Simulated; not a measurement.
Reactions of `C[SiH2][SiH](N)Cl`.

Gas-phase electronic energies from the program, PBE0-D4/def2-TZVP geometries. CCSD(T)/CBS is the MP2 limit (def2-TZVPP, def2-QZVPP) plus CCSD(T) − MP2 in def2-TZVPP, frozen cores. This one scheme is used for every species. Functionals use def2-TZVPP. Elements past krypton have def2 core potentials. For Ge, Nb outer-core shells are correlated without core-valence functions, which leaves a few kJ/mol of doubt a bond. Scalar relativity is left out up to krypton. One conformer a species, not always the lowest.

| reaction | MP2/CBS(def2) (kJ/mol) | PBE0-D4 (kJ/mol) | CCSD(T)/CBS(def2) (kJ/mol) |
| --- | --- | --- | --- |
| `C[SiH2][SiH](N)Cl` → `NC([SiH3])[SiH2]Cl` | 157 | 159 | 156 |
| `C[SiH2][SiH](N)Cl` + `FC[CH2][GeH3]` → `N[SiH](Cl)[GeH3]` + `C[SiH2]CCF` | -28 | -26 | -26 |
| `C[SiH2][SiH](N)Cl` + `C=NCN[SiH3]` → `C=NC[SiH2]C` + `N[SiH](Cl)N[SiH3]` | -150 | -124 | -139 |
| `C[SiH2][SiH](N)Cl` + H₂ → `C[SiH2][SiH2]N` + HCl | 110 | 98 | 99 |
| `C[SiH2][SiH](N)Cl` → `C[SiH2]N` + `[SiH]Cl` | 224 | 229 | 210 |
| `C[SiH2][SiH](N)Cl` + `CB[S][GeH3]` → `CBS[SiH2]C` + `N[SiH](Cl)[GeH3]` | -36 | -28 | -32 |
| `C[SiH2][SiH](N)Cl` + `N[SiH2]O[SiH](N)Cl` → `N[Si@@H](Cl)[Si@@H](N)Cl` + `C[SiH2]O[SiH2]N` | 14 | 16 | 15 |
| `C[SiH2][SiH](N)Cl` → `[SiH3]CN[SiH2]Cl` | 91 | 99 | 91 |
| `C[SiH2][SiH](N)Cl` + H₂O → `N[SiH](O)Cl` + `C[SiH3]` | -117 | -99 | -112 |
| `C[SiH2][SiH](N)Cl` + `[CH3][Nb](=[NH])([NH2])[F]` → `N[SiH]([SiH3])Cl` + `C[N]=[Nb]([CH3])([NH2])[F]` | 48 | 51 | 53 |

Largest T1 diagnostic: 0.020, for `[CH3][Nb](=[NH])([NH2])[F]`.

Wall-clock times of runs on species here (2 to 14 atoms): CCSD(T)/def2-QZVPP single point (4 runs), 0.15 to 16 s each on 2 threads; PBE0-D4/def2-TZVP vibrational analysis (16 runs), 0.15 s to 4.5 min each on 2 to 4 threads, plus one NVIDIA H100 GPU for one of the runs. They ran on various AMD EPYC and Arm Neoverse processors (where recorded). Some hosts and some GPUs were shared, and the program was a development build.
